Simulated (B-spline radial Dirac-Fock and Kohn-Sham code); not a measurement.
## Auger decay of the 3p1/2 hole in Cm⁺

System: curium as Cm⁺, [Rn] 5f7 7s2.

Level of theory: a relativistic independent-particle model: LDA orbitals of the hole state, radiative multipoles to third order, Auger rates from the Coulomb interaction with a continuum orbital, Dirac-Fock energies; a B-spline atomic structure program. Kinetic energies are configuration averages from the vacuum level; the two-hole energies are estimated from single-hole states.

```
transition  kinetic energy (eV)  width (meV)  share (%)
   M2-M4N2                142.1          846        5.5
   M2-M3N5                166.8          304        2.0
   M2-M5N2                356.5          948        6.2
   M2-M4N3                442.4          506        3.3
   M2-M3N6                547.0          476        3.1
   M2-M3N7                562.6          377        2.5
   M2-M4N4                732.0          275        1.8
   M2-M4N5                784.9          480        3.1
   M2-M4N6               1168.7         2690       17.6
   M2-M4N7               1181.2         4250       27.8
   M2-M4O1               1287.0          208        1.4
   M2-M4O2               1362.9          173        1.1
   M2-M4O7               1685.8          181        1.2
   M2-N2N5               3511.0          249        1.6
   M2-N2N7               3906.0          168        1.1
   M2-N6N7               4927.4          177        1.2
```

Coster-Kronig rates are the weakest part of this model and often come out 1.5 to 2.5 times too large. The listed channels hold 81 % of the non-radiative rate. Summed by principal shells, of 15.3 eV in all: MMN 77.3 %, MMO 9.6 %, MNN 9.0 %, MNO 2.6 %, MMP 1.0 %, MNP 0.3 %.

Values without a named source are computed, but for edge energies of neutral atoms, which are taken from tables.
